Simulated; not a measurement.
A set of 12 reactions (ligand exchange), with CCSD(T)/CBS values in kJ/mol:

| reaction | ΔE |
| --- | --- |
| `Cl[SiH2]B1CN1` + `NC[SiH3]` → `[SiH3]CN[SiH2]Cl` + `B1CN1` | -70.6 |
| `F[Si]([SiH3])(Cl)Cl` + `[OH][AlH][SiH3]` → `[SiH3][O][AlH][SiH3]` + `F[SiH](Cl)Cl` | -109.1 |
| `[SiH3][O][Mg][Cl]` + HCl → `[Cl][Mg][Cl]` + `O[SiH3]` | -39.1 |
| `C[Si](O)([SiH3])Cl` + CH₃OH → `CO[Si](C)(O)Cl` + SiH₄ | -128.1 |
| `O[SiH2]B(O)F` + HBr → `O[SiH2]B(F)Br` + H₂O | 53.1 |
| `C=[C]([AlH2])BO` + H–F → `OBF` + `C=[CH][AlH2]` | -133.2 |
| `O=[CH][GeH2][SiH3]` + HCl → `O=[CH][GeH2][Cl]` + SiH₄ | -52.3 |
| `NCBBr` + H–F → `NCBF` + HBr | -47.5 |
| `C[N](C)[Mg][NH2]` + H₂S → `C[N](C)[Mg][SH]` + NH₃ | -79.7 |
| `[AlH2][O][SiH2]S` + `[F][Al]([F])[SH]` → `[F][Al]([F])[S][AlH2]` + `O[SiH2]S` | 14.6 |
| `O=C=N[Si](Cl)(Cl)Cl` + H₂Te → `Cl[Si](Cl)(Cl)[TeH]` + `N=C=O` | 34.0 |
| `[SiH3][CH2][AlH][Br]` + NH₃ → `[NH2][AlH][Br]` + `C[SiH3]` | -81.8 |

Computed with an electronic-structure code on PBE0-D4/def2-TZVP structures; ΔE is electronic, products minus reactants. CBS: MP2 limit from def2 TZ/QZ plus the TZ coupled-cluster correction, frozen cores. This one scheme is used for every species. DFT in def2-TZVPP. B3LYP here is the variant with VWN-RPA as its local correlation; programs differ in this. Elements past krypton have def2 core potentials. For Br, Ge, Mg, Te outer-core shells are correlated without core-valence functions, which leaves a few kJ/mol of doubt a bond. Scalar relativity is left out up to krypton. Each species was taken in one conformer, which may not be the lowest. Close contacts that the SMILES don't draw, and that count in the energies: Al···F 1.99 Å in `[F][Al]([F])[S][AlH2]`.

Give the mean, mean absolute and largest difference (level minus CCSD(T)/CBS, kJ/mol) for: PBE-D4, PBE0-D4, B3LYP-D4, ωB97X-V, B2PLYP, PBE, MP2/def2-TZVPP, SCS-MP2/def2-TZVPP, CCSD/def2-TZVPP, CCSD(T)/def2-TZVPP, HF/def2-QZVPP, MP2/def2-QZVPP, SCS-MP2/def2-QZVPP, HF/CBS(def2). (Best estimate.)

The calculation gave: 
| level | mean | mean absolute | largest |
| --- | --- | --- | --- |
| PBE-D4 | 3.7 | 9.2 | 29.6 |
| PBE0-D4 | 1.6 | 6.9 | 18.1 |
| B3LYP-D4 | -0.5 | 5.8 | -13.0 |
| ωB97X-V | -1.3 | 5.2 | -12.7 |
| B2PLYP | -2.2 | 7.4 | -13.6 |
| PBE | 2.9 | 9.7 | 27.2 |
| MP2/def2-TZVPP | -1.7 | 3.7 | -8.5 |
| SCS-MP2/def2-TZVPP | -2.2 | 7.4 | -13.8 |
| CCSD/def2-TZVPP | -0.1 | 6.2 | 15.5 |
| CCSD(T)/def2-TZVPP | 0.6 | 3.7 | 11.1 |
| HF/def2-QZVPP | -9.1 | 22.5 | -35.0 |
| MP2/def2-QZVPP | -2.1 | 3.5 | -7.9 |
| SCS-MP2/def2-QZVPP | -2.6 | 5.9 | -13.4 |
| HF/CBS(def2) | -9.1 | 22.6 | -35.4 |

The largest T1 diagnostic in the set is 0.018, for `N=C=O` (customary mark 0.02).

CCSD(T)/CBS is a level of theory with its own doubt, and the functionals carry their triple-zeta basis error, so these figures describe this set and don't rank the functionals.

Wall times of runs on species here (2 to 13 atoms): PBE-D4/def2-TZVPP single point (43 runs), 0.2 to 4.6 s each on 2 to 4 threads, plus one NVIDIA H100 GPU for one of the runs; B3LYP-D4/def2-TZVPP single point (43 runs), 0.25 to 8 s each on 2 to 4 threads, plus one NVIDIA H100 GPU for one of the runs; wB97X-V/def2-TZVPP single point (43 runs), 0.4 to 16 s each on 2 to 4 threads, plus one NVIDIA H100 GPU for one of the runs; MP2/def2-QZVPP single point (29 runs), 4.3 to 50 s each on 2 to 4 threads, plus one NVIDIA H100 GPU for one of the runs; PBE0-D4/def2-TZVP relaxation (43 runs), 0.6 to 72 s each on 2 to 4 threads, plus one NVIDIA H100 GPU for one of the runs; PBE0-D4/def2-TZVP vibrational analysis (37 runs), 0.8 s to 3.6 min each on 2 to 4 threads. They ran on various AMD EPYC, Arm Neoverse and Intel Xeon processors (where recorded). Some hosts and some GPUs were shared, so the times are rough. The program was a development build.
